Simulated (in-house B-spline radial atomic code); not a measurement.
Ionisation energies along the 102-electron series, configuration [Rn] 5f14 6d2, as differences of self-consistent energies. Dirac energy differences include first-order Breit, QED and recoil terms. NIST's values go from ground level to ground level; the uncertainty of those that are theory runs from under 0.1 % in few-electron ions to several per cent in heavy many-electron ones. Computed with an all-electron radial atomic-structure program (B-spline basis): Dirac-Hartree-Fock, average of the configuration, finite nuclei.

For ions that NIST doesn't list, the configuration is carried over from the isoelectronic series.

| ion | configuration after | ionisation energy (eV) | IE/(q+1)² (eV) | Breit and QED recoil part (eV) | tabulated value (eV) | tabulated kind | computed minus tabulated (eV) |
| --- | --- | --- | --- | --- | --- | --- | --- |
| Db3+ | [Rn] 5f14 6d1 | 31.46 | 1.9663 | 0.0057797 | 33 | tabulated theory | -1.54 |
| Sg4+ | [Rn] 5f14 6d1 | 44.79 | 1.7917 | 0.0037241 | 47.2 | semi-empirical | -2.41 |
| Bh5+ | [Rn] 5f14 6d1 | 59.38 | 1.6495 | 0.00023987 | 62.1 | semi-empirical | -2.72 |
| Hs6+ | [Rn] 5f14 6d1 | 75.13 | 1.5332 | -0.0045092 | 78.1 | semi-empirical | -2.97 |
| Mt7+ | [Rn] 5f14 6d1 | 91.97 | 1.437 | -0.010439 | 94 | tabulated theory | -2.03 |
| Ds8+ | [Rn] 5f14 6d1 | 109.85 | 1.3562 | -0.01749 | 112.9 | tabulated theory | -3.05 |
| Rg9+ | [Rn] 5f14 6d1 | 128.75 | 1.2875 | -0.025629 | - | - | - |
| Cn10+ | [Rn] 5f14 6d1 | 148.62 | 1.2283 | -0.034844 | - | - | - |
| Fl12+ | [Rn] 5f14 6d1 | 191.22 | 1.1315 | -0.056483 | - | - | - |
| Mc13+ | [Rn] 5f14 6d1 | 213.92 | 1.0914 | -0.068907 | - | - | - |
| Lv14+ | [Rn] 5f14 6d1 | 237.52 | 1.0556 | -0.082437 | - | - | - |
| Ts15+ | [Rn] 5f14 6d1 | 262.02 | 1.0235 | -0.097069 | - | - | - |
| Og16+ | [Rn] 5f14 6d1 | 287.41 | 0.99449 | -0.11283 | - | - | - |

Where a p, d or f electron is removed, the computed value is a mean over both j, so it misses the tabulated one by a part of the spin-orbit splitting; averaging over terms and missing correlation add to the gap, relatively most at low charge.

Run times: 26 timed runs behind this took 0.91 to 2.8 s of wall time each (median 1.8 s), on one thread (processor not recorded).
